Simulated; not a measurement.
Reaction (substitution at a C–N bond): dimethylamine + `ClB[SeH]` → `C[Se]BCl` + CH₃NH₂

Gas-phase electronic energies from the program, PBE0-D4/def2-TZVP geometries. CBS: MP2 limit from def2 TZ/QZ plus the TZ coupled-cluster correction, frozen cores. DFT in def2-TZVPP. For Se outer-core shells are correlated without core-valence functions, which leaves a few kJ/mol of doubt a bond. Scalar relativity is left out up to krypton. One conformer a species, not always the lowest.

Task: Is it downhill or uphill in electronic energy at CCSD(T)/CBS, and by how much? (Best estimate.)

Result: The calculation gave: Downhill: ΔE = -27.5 kJ/mol.

Task: What do these levels give: PBE-D4, revPBE-D4, PBE0-D4, B2PLYP, LC-ωPBE, HF/CBS(def2)? (An estimate is asked.)

Result: the program gave: PBE-D4 -26.2, revPBE-D4 -25.7, PBE0-D4 -24.9, B2PLYP -25.7, LC-ωPBE -22.2, HF/CBS(def2) -17.8 kJ/mol.

Largest T1 diagnostic among the species: 0.012.

At CCSD(T), def2-SVP lies +23.0 kJ/mol from the extrapolated value and def2-TZVPP +1.2 kJ/mol. Leaving LDA and LC-ωPBE aside and taking each functional with its dispersion term where it has one, the values, not all of them listed here, spread over 5.9 kJ/mol, from PBE-D4 to CAM-B3LYP-D4. LDA lies +8.9 kJ/mol from PBE without D4. In def2-TZVPP, CCSD(T) changes the Hartree–Fock value by −8.5 kJ/mol (the triples alone add −1.8 kJ/mol) and MP2 changes it by −12.6 kJ/mol.

Wall times of runs on species here (5 to 10 atoms): revPBE-D4/def2-TZVPP single point (4 runs), 0.85 to 2.4 s each; PBE0-D4/def2-TZVPP single point (4 runs), 1.1 to 3.5 s each; B3LYP-D4/def2-TZVPP single point (4 runs), 1.5 to 4.5 s each; PBE0-D4/def2-TZVP vibrational analysis (4 runs), 25 to 91 s each. They ran on 2 to 4 threads of Arm Neoverse V1 (where recorded). Some hosts were shared, so the times are rough. The program was a development build.
